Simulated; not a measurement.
Ideal-gas functions of `S[Si@@H]1O[C@H]1Br` at 400 K and 1 bar, from a frequency run at PBE0-D4/def2-TZVP.

Molar mass 171.09 g/mol, point group C1 (symmetry number 1), electronic degeneracy 1, moments of inertia 53.077, 727.799, 743.281 u Å². Harmonic wavenumbers (cm⁻¹, unscaled): 81, 121, 160, 201, 341, 518, 577, 630, 741, 752, 812, 827, 1051, 1087, 1239, 2282, 2713, 3168.

Use S(trans) = R[1.5 ln M + 2.5 ln T − 1.1517]; rotational temperatures θ = 24.2544 K / I; S(rot) = R[ln(√π/σ · √(T³/θAθBθC)) + 1.5]; for each mode x = 1.438777 ν̃/T, S = R[x/(eˣ − 1) − ln(1 − e⁻ˣ)] and H = RT x/(eˣ − 1); 1 cm⁻¹ = 0.0119627 kJ/mol; R = 8.31446 J/(mol·K).

Task: By hand: the entropy, in J/(mol·K).

Result: Translation 179.1. Rotation: θ = 0.457, 0.0333, 0.0326 K, giving 123.6. Vibration, mode by mode: 18.60, 15.30, 13.02, 11.19, 7.12, 4.25, 3.59, 3.09, 2.26, 2.19, 1.84, 1.77, 0.93, 0.83, 0.53, 0.02, 0.01, 0.00, in all 86.5. Electronic 0.0. Sum 389.2 J/(mol·K).

Task: By hand: H − E and G − E in kJ/mol, counted from the electronic energy.

Result: Zero-point energy ½ × 17301 × 0.0119627 = 103.5; thermal vibration 18.1; translation, rotation and pV give 4 RT = 13.3. H − E = 134.9 kJ/mol, and G − E = 134.9 − 400 × 389.2/1000 = -20.8 kJ/mol.

Vibration gives 22 % of the entropy, 33.9 J/(mol·K) of it from the modes under 150 cm⁻¹: soft modes count most, and the harmonic formula is weakest for them. The sum counts one conformer and one mirror image; others add a mixing term.

Wall times of runs on this molecule (8 atoms): PBE0-D4/def2-TZVP relaxation, 37 s; PBE0-D4/def2-TZVP vibrational analysis, 81 s. They ran on 4 threads of Intel Xeon 6975P-C. The hosts were shared with other jobs. The program was a development build.
